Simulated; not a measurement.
La, 57 electrons, occupied as [Xe] 5d1 6s2. All-electron calculation, Dirac Kohn-Sham, B86b exchange with PBE correlation, spin-unpolarised, spherical densities, finite nucleus; open shells are shared between the two j in proportion to 2j + 1; Fermi nuclear charge, rms radius 4.855 fm. Program: a radial shooting solver on a logarithmic mesh with Libxc functionals.

Radial electron density D(r) = 4 pi r^2 rho(r):

```
   r/bohr * D(r) (the largest magnitude, 94.7, reaches the edge; | marks zero)
 0.004102 |             *
 0.005604 |                    *
 0.007595 |                            *
  0.01038 |                                    *
  0.01406 |                                          *
  0.01906 |                                           *
  0.02604 |                                        *
  0.03529 |                                      *
  0.04821 |                                           *
  0.06534 |                                                     *
  0.08926 |                                                      *
    0.121 |                                           *
   0.1653 |                                          *
    0.224 |                                                *
   0.3035 |                                  *
   0.4147 |                 *
    0.562 |                   *
   0.7678 |               *
    1.041 |      *
    1.422 |    *
    1.927 |  *
    2.632 |*
    3.567 |*
    4.835 *
    6.605 *
    8.951 *
    12.23 *
```

D(r) has 4 maxima, at r = 0.0176, 0.0773, 0.219, 0.609 bohr, and minima at 0.0342, 0.144, 0.446 bohr, inside which lie 2.03, 11.20, 28.92 electrons.

Cost: the calculation behind this took 0.13 s of wall time on one thread (processor not recorded).
